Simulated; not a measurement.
The indium ion In3+, configuration [Ar] 3d10 4p6 4d10 5d2 (not the ground configuration).

All-electron calculation, scalar-relativistic Kohn-Sham, LDA (Slater exchange, VWN5 correlation), spin-polarised, spherical densities, finite nucleus; open shells are filled with parallel spins first (spin-orbit coupling, left out, can overturn this in heavy ions); Fermi nuclear charge, rms radius 4.6156 fm. Program: a radial shooting solver on a logarithmic mesh with Libxc functionals.

Energy parts (eV):
total: -159562.698
kinetic: 166252.044
electron-nucleus: -383561.283
Hartree: 61885.177
exchange-correlation: -4138.636

Orbitals (lengths in bohr, moments of r in powers of bohr; <r^-3> diverges for s and p1/2):
[
 {"orbital": "1s up", "occ.": "1", "eigenvalue (eV)": "-27780.62", "<r^-3>": "-"},
 {"orbital": "1s down", "occ.": "1", "eigenvalue (eV)": "-27780.62", "<r^-3>": "-"},
 {"orbital": "2s up", "occ.": "1", "eigenvalue (eV)": "-4209.552", "<r^-3>": "-"},
 {"orbital": "2s down", "occ.": "1", "eigenvalue (eV)": "-4209.493", "<r^-3>": "-"},
 {"orbital": "2p up", "occ.": "3", "eigenvalue (eV)": "-3786.955", "<r^-3>": "4371"},
 {"orbital": "2p down", "occ.": "3", "eigenvalue (eV)": "-3786.908", "<r^-3>": "4371"},
 {"orbital": "3s up", "occ.": "1", "eigenvalue (eV)": "-844.8453", "<r^-3>": "-"},
 {"orbital": "3s down", "occ.": "1", "eigenvalue (eV)": "-844.8037", "<r^-3>": "-"},
 {"orbital": "3p up", "occ.": "3", "eigenvalue (eV)": "-706.3504", "<r^-3>": "800.7"},
 {"orbital": "3p down", "occ.": "3", "eigenvalue (eV)": "-706.3057", "<r^-3>": "800.7"},
 {"orbital": "3d up", "occ.": "5", "eigenvalue (eV)": "-490.5484", "<r^-3>": "110.1"},
 {"orbital": "3d down", "occ.": "5", "eigenvalue (eV)": "-490.4906", "<r^-3>": "110.1"},
 {"orbital": "4s up", "occ.": "0", "eigenvalue (eV)": "-172.1610", "<r^-3>": "-"},
 {"orbital": "4s down", "occ.": "0", "eigenvalue (eV)": "-172.0273", "<r^-3>": "-"},
 {"orbital": "4p up", "occ.": "3", "eigenvalue (eV)": "-129.7993", "<r^-3>": "150.2"},
 {"orbital": "4p down", "occ.": "3", "eigenvalue (eV)": "-129.6664", "<r^-3>": "150.2"},
 {"orbital": "4d up", "occ.": "5", "eigenvalue (eV)": "-67.5201", "<r^-3>": "15.00"},
 {"orbital": "4d down", "occ.": "5", "eigenvalue (eV)": "-67.3342", "<r^-3>": "15.05"},
 {"orbital": "5p up", "occ.": "0", "eigenvalue (eV)": "-33.1458", "<r^-3>": "21.73"},
 {"orbital": "5p down", "occ.": "0", "eigenvalue (eV)": "-31.6641", "<r^-3>": "22.98"},
 {"orbital": "5d up", "occ.": "2", "eigenvalue (eV)": "-20.1172", "<r^-3>": "1.827"},
 {"orbital": "5d down", "occ.": "0", "eigenvalue (eV)": "-18.4151", "<r^-3>": "1.793"}
]

The highest occupied level is 5d up at -20.117 eV. The configuration is held as typed, so some empty levels lie below it. The electron density at the nucleus is 1.781e+05 e/bohr^3 (large components only). The spin density at the nucleus is -0.1422 e/bohr^3 (1s -0.0161, 2s -0.1003, 3s -0.0258). The density falls to 0.001 e/bohr^3 at r = 4.53 bohr. Spin moment in Bohr magnetons: 2. Summed over all electrons, <r^2> = 43.02 bohr^2, which gives a Langevin (diamagnetic) susceptibility term of -34.1 x 10^-6 cm^3/mol.

Timing: the run behind this took 0.18 s on one thread (processor not recorded).
